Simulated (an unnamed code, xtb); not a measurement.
C4H8Sn: which of two structures lies lower

Structure a: `C1=[CH][SnH2][CH2]C1`, a singlet. Structure b: a singlet given by its coordinates. Both are isolated molecules in the gas phase, relaxed with PBE0-D4/def2-SVP; the shapes shown needn't be the lowest conformers.

a (Å):

```
atom    x (Å)    y (Å)    z (Å)
   C  -0.9714   0.4108  -1.3339
   C  -0.3063  -0.7187  -1.6134
   C  -0.6828   0.0152   1.1887
   C  -1.3276   0.8477   0.0675
  Sn   0.1549  -1.7261   0.2062
   H  -1.3180   1.0722  -2.1412
   H  -0.0946  -1.0090  -2.6455
   H   1.8240  -1.9892   0.5115
   H  -0.6864  -3.2047   0.4461
   H  -1.4004  -0.2513   1.9764
   H   0.1428   0.5597   1.6703
   H  -1.0752   1.9174   0.1788
   H  -2.4296   0.8138   0.1534
```

b (Å):

```yaml
atoms:
  - { symbol: C, position_ang: [1.3854, -1.5748, 1.6603] }
  - { symbol: C, position_ang: [0.2715, -1.1707, 0.7052] }
  - { symbol: C, position_ang: [-2.7503, -0.3625, -0.1965] }
  - { symbol: C, position_ang: [-2.1824, -0.2904, -1.4093] }
  - { symbol: Sn, position_ang: [-1.7107, -0.9016, 1.6597] }
  - { symbol: H, position_ang: [2.3552, -1.6965, 1.1476] }
  - { symbol: H, position_ang: [1.5366, -0.8273, 2.4565] }
  - { symbol: H, position_ang: [1.1686, -2.5311, 2.1644] }
  - { symbol: H, position_ang: [0.5102, -0.2222, 0.1904] }
  - { symbol: H, position_ang: [0.1421, -1.9194, -0.0976] }
  - { symbol: H, position_ang: [-3.8244, -0.1339, -0.1353] }
  - { symbol: H, position_ang: [-2.7492, -0.0161, -2.3102] }
  - { symbol: H, position_ang: [-1.1186, -0.5011, -1.5718] }
```

Close contacts (Å): C1–C2 1.52, C2–Sn5 2.22, C3–C4 1.34, C3–Sn5 2.19, C1–H6 1.10, C1–H7 1.10, C1–H8 1.10, C2–H9 1.11, C2–H10 1.11, C3–H11 1.10, C4–H12 1.10, C4–H13 1.10.

Runs give these differences E(b) − E(a): GFN2-xTB −45.93 kJ/mol; HF/STO-3G +193.29 kJ/mol (at GFN2-xTB geometries); r2SCAN-D4/def2-SVP +17.15 kJ/mol (at GFN2-xTB geometries).

Estimate which is lower in electronic energy at CCSD(T)/def2-SVP + ΔMP2/def2-TZVPP, and by roughly how much.

CCSD(T)/def2-SVP + ΔMP2/def2-TZVPP gives E(b) − E(a) = +2.84 kJ/mol, slightly favouring structure a, which is too small a margin to settle the true order.

How the difference moves with the method:

```json
{"level": "GFN2-xTB", "geometry": "GFN2-xTB", "E(b) − E(a) (kJ/mol)": "−45.93", "departure from the last row (kJ/mol)": "−48.77", "job, with rough time for the two": "optimisation"}
{"level": "HF/STO-3G", "geometry": "GFN2-xTB", "E(b) − E(a) (kJ/mol)": "+193.29", "departure from the last row (kJ/mol)": "+190.45", "job, with rough time for the two": "single point, 0.86 s"}
{"level": "r2SCAN-D4/def2-SVP", "geometry": "GFN2-xTB", "E(b) − E(a) (kJ/mol)": "+17.15", "departure from the last row (kJ/mol)": "+14.32", "job, with rough time for the two": "single point, 2.9 s"}
{"level": "PBE0-D4/def2-SVP", "geometry": "PBE0-D4/def2-SVP", "E(b) − E(a) (kJ/mol)": "+17.87", "departure from the last row (kJ/mol)": "+15.03", "job, with rough time for the two": "optimisation, 58 s"}
{"level": "HF/def2-SVP", "geometry": "PBE0-D4/def2-SVP", "E(b) − E(a) (kJ/mol)": "−6.36", "departure from the last row (kJ/mol)": "−9.19", "job, with rough time for the two": "part of the CCSD(T) run"}
{"level": "MP2/def2-SVP", "geometry": "PBE0-D4/def2-SVP", "E(b) − E(a) (kJ/mol)": "+20.56", "departure from the last row (kJ/mol)": "+17.73", "job, with rough time for the two": "part of the CCSD(T) run"}
{"level": "CCSD(T)/def2-SVP", "geometry": "PBE0-D4/def2-SVP", "E(b) − E(a) (kJ/mol)": "+8.98", "departure from the last row (kJ/mol)": "+6.15", "job, with rough time for the two": "single point"}
{"level": "CCSD(T)/def2-SVP + ΔMP2/def2-TZVPP", "geometry": "PBE0-D4/def2-SVP", "E(b) − E(a) (kJ/mol)": "+2.84", "departure from the last row (kJ/mol)": "", "job, with rough time for the two": "single point, 34 s"}
```

The largest departure from CCSD(T)/def2-SVP + ΔMP2/def2-TZVPP is that of HF/STO-3G, 190.45 kJ/mol. The last row adds to CCSD(T) the change of the MP2 difference between the two basis sets, here −6.15 kJ/mol.

With thermal terms from frequencies at re-optimised GFN2-xTB minima (ideal gas, soft modes damped towards free rotors, one conformer each, 298.15 K, 1 atm): on the last row, ΔE + ΔZPE = +16.31, ΔH = +20.79, ΔG = +8.08 kJ/mol.

The correlated steps freeze 8 core orbitals; the filled d shell of Sn is correlated, in a basis made for valence electrons. Atoms past krypton carry core potentials in the def2 sets, other sets are all-electron and non-relativistic, and no spin–orbit term is included. Codes used: unnamed code, xtb 6.7.1; the last row on 2 threads of Intel(R) Xeon(R) 6975P-C (Granite Rapids) on a shared host.
